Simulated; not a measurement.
## Energy profile

The step: C₂H₆BClO ([CH3][O][B]([CH3])[Cl]) → CH₂BCl ([CH2][B][Cl]) + CH₄O ([CH3][OH]) (still joined by a long B–O bond); bonds formed: O2–H5; bonds broken: C4–H5; bonds weakened to dative contacts: B1–O2 (atoms numbered as in the saddle structure below).

```
11
angstrom
B -0.4802 0.4040 -0.8667
O 0.7454 0.3595 0.0201
C 1.3042 -0.8855 0.4550
C -1.5577 0.7955 0.0204
H -0.0670 0.9740 0.5636
Cl -0.1960 0.2599 -2.5878
H 2.1824 -0.6714 1.0615
H 1.5922 -1.4498 -0.4325
H 0.5705 -1.4502 1.0330
H -2.4613 1.3093 -0.2837
H -1.6325 0.3548 1.0174
```

Electronic energies by CCSD(T) at an estimated basis limit (MP2 extrapolated from triple and quadruple zeta, plus CCSD(T) − MP2 in triple zeta), on PBE0-D4/def2-TZVP structures; C₂H₆BClO, closed shell; no counterpoise correction. Program: an electronic-structure code. Basis: def2-TZVPP and def2-QZVPP. Cores are frozen in the correlated methods. Extrapolation: Hartree–Fock as exp(−7.88 √X), correlation as X^−2.97.

(1) Give the profile in eV, counted from the start structure. (An estimate is asked for; the value comes from the calculation.)

No T1 diagnostic of these runs exceeds 0.013.

## Answers

(1) The calculation gives:
```csv
point,eV
start structure,0.000
saddle,3.633
end structure,2.903
"separated: CH₂BCl (linked as [CH2][B][Cl]; B1, C4, Cl6, H10, H11; singlet) + CH₄O (linked as [CH3][OH]; O2, C3, H5, H7, H8, H9; singlet)",3.864
```

For scale, one of the runs: CCSD(T)/def2-TZVPP, 250 basis functions, launched by `dft run in.yaml --threads 4 --pin off --events-out ev --progress --plain --max-ram 9574MiB`. Hardware: 4 CPU threads of an Intel Xeon, shared host. Wall time 4.2 min; peak host memory 5.5 GiB.
